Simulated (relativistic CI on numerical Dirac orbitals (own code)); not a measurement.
# Sensitivity of the levels of No LXXXIII to α and to the nuclear radius

Calculated at this level of theory: Dirac-Coulomb-Breit CI, separate exchange-only KLI orbitals for each configuration, derivatives by finite differences, unscaled Slater integrals, QED left out (own radial code, finite nucleus).

Configuration list (outside the closed core [Ne]): 3s²3p⁶3d², 3s²3p⁵3d³, 3s3p⁶3d³, 3s²3p⁶3d4s, 3s²3p⁶3d4p, 3s²3p⁶4s². Double excitations out of closed p, d and f shells are left out; levels of such configurations are missing from the list, as are those of other unlisted configurations, and high levels can miss mixing partners.

With x = (α/α₀)² − 1 an excitation energy changes as ω = ω₀ + qx; K = 2q/ω₀ is the relative enhancement. Terms are leading LS components, so labels can repeat. The field-shift factor is F = δν/δ⟨r²⟩ for the transition from the lowest level.

Lowest level 3s²3p⁶3d² ³F2.

```
         Level  ω₀ (cm⁻¹)   q (cm⁻¹)      K  F (GHz/fm²)
 3s²3p⁶3d² ³P0     315710      44280   0.28         11.7
 3s²3p⁶3d² ³F3    2665822  2.825e+06   2.12          375
 3s²3p⁶3d² ³P2    2794426   2.83e+06   2.03          372
 3s²3p⁶3d² ¹G4    2830817  2.812e+06   1.99          377
 3s²3p⁶3d² ³P1    2869521  2.858e+06   1.99          375
3s²3p⁵3d³ ³D°2    3429810     407000  0.237          300
3s²3p⁵3d³ ³P°1    3522653     436000  0.248          305
3s²3p⁵3d³ ³F°3    3546286     394100  0.222          302
3s²3p⁵3d³ ³P°0    3550439     429300  0.242          305
 3s²3p⁶3d² ³F4    5426731  5.651e+06   2.08          749
 3s²3p⁶3d² ¹D2    5545472  5.674e+06   2.05          748
 3s²3p⁶3d² ¹S0    5848345  5.692e+06   1.95          763
3s²3p⁵3d³ ⁵F°3    5972540  3.213e+06   1.08          670
```

At this charge energies of transitions that change n are usually good to better than 1 %, and those within a shell (Δn = 0) to a few per cent.
